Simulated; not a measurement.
Reactions of CH9BGeSi, SMILES `[BH2][GeH]([CH3])[SiH3]`.

Calculated with an electronic-structure code (gas phase, PBE0-D4/def2-TZVP geometries, no zero-point term in ΔE). CCSD(T)/CBS adds triple-zeta CCSD(T) − MP2 to the extrapolated MP2 energy (def2 sets, frozen cores). This one scheme is used for every species. DFT in def2-TZVPP. For Ge outer-core shells are correlated without core-valence functions, which leaves a few kJ/mol of doubt a bond. Scalar relativity is left out up to krypton. One conformer a species, not always the lowest.

| reaction | PBE0-D4 (kJ/mol) | B2PLYP (kJ/mol) | CCSD(T)/CBS(def2) (kJ/mol) |
| --- | --- | --- | --- |
| `[BH2][GeH]([CH3])[SiH3]` + `O[Si]1(Cl)CN1` → `[CH3][GeH]([SiH3])[Cl]` + `B[Si]1(O)CN1` | 29 | 29 | 36 |
| `[BH2][GeH]([CH3])[SiH3]` + `O=C1C[SiH]1O` → `O=C1C[SiH]1[SiH3]` + `[BH2][GeH]([CH3])[OH]` | 71 | 72 | 72 |
| `[BH2][GeH]([CH3])[SiH3]` + H–F → `[CH3][GeH]([F])[SiH3]` + BH₃ | -52 | -73 | -56 |
| `[BH2][GeH]([CH3])[SiH3]` + NH₃ → `[BH2][GeH]([CH3])[NH2]` + SiH₄ | 35 | 19 | 25 |
| `[BH2][GeH]([CH3])[SiH3]` + `NC(N)=O` → `NC(=O)N[SiH3]` + `[BH2][GeH2][CH3]` | -16 | -30 | -29 |
| `[BH2][GeH]([CH3])[SiH3]` + `C=C=CO` → `C=C=C(O)[SiH3]` + `[BH2][GeH2][CH3]` | 28 | 18 | 21 |
| `[BH2][GeH]([CH3])[SiH3]` → `C[SiH2][BH][GeH3]` | 18 | 22 | 22 |
| `[BH2][GeH]([CH3])[SiH3]` + `COCCO` → `BOCCO` + `[CH3][GeH]([CH3])[SiH3]` | -209 | -219 | -215 |
| `[BH2][GeH]([CH3])[SiH3]` + `CB(O)O` → `COB(C)O` + `[BH2][GeH2][SiH3]` | 67 | 66 | 71 |
| `[BH2][GeH]([CH3])[SiH3]` + HCl → `[CH3][GeH]([SiH3])[Cl]` + BH₃ | -78 | -88 | -80 |

Largest T1 diagnostic: 0.017, for `O=C1C[SiH]1[SiH3]`.

Wall times of runs on species here (2 to 14 atoms): PBE0-D4/def2-TZVPP single point (26 runs), 0.15 to 4.7 s each on 2 to 4 threads, plus one NVIDIA H100 GPU for one of the runs; PBE0-D4/def2-TZVP vibrational analysis (19 runs), 1.2 s to 3.4 min each on 2 to 4 threads. They ran on various AMD EPYC, Arm Neoverse and Intel Xeon processors (where recorded). Some hosts and some GPUs were shared with other jobs. The program was a development build.
